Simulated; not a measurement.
def2 core potentials replace the inner electrons of I. The geometry has C5v symmetry (within 0.05 Å) and had no frequency check at the DFT level, so a distortion to lower symmetry isn't ruled out.

B3LYP has the VWN-RPA correlation part, as in Gaussian. 

Cartesian coordinates (Å):
```xyz
14

Al     0.0014    -0.2018    -0.3231
Al    -0.0039     1.1871     1.9177
Al    -0.0016     1.2147    -2.5629
Al     0.0066    -1.5945     1.9349
Al    -0.0053    -1.5803    -2.5545
Al     1.3922     2.0588    -0.3242
Al     1.4058    -2.4469    -0.2983
Al    -1.3953     2.0559    -0.3248
Al    -1.3971    -2.4512    -0.2922
Al     2.2581    -0.1940     1.0720
Al    -2.2551    -0.2023     1.0744
Al     2.2653    -0.1814    -1.6986
Al    -2.2677    -0.1849    -1.6923
I     -0.0035     2.5208     4.0720
```
Charge -1, spin multiplicity 2.

**Question.** Give the highest occupied spin orbital and total energy at the level B3LYP-D3(BJ)/def2-SVPD // PBE0-D3(BJ)/def2-SVP run with an electronic-structure code.

**Answer.** 
```
Item                                  Value
-----------------------------  ------------
highest occupied spin orbital      -2.27 eV
total energy                   -93852.37 eV
```
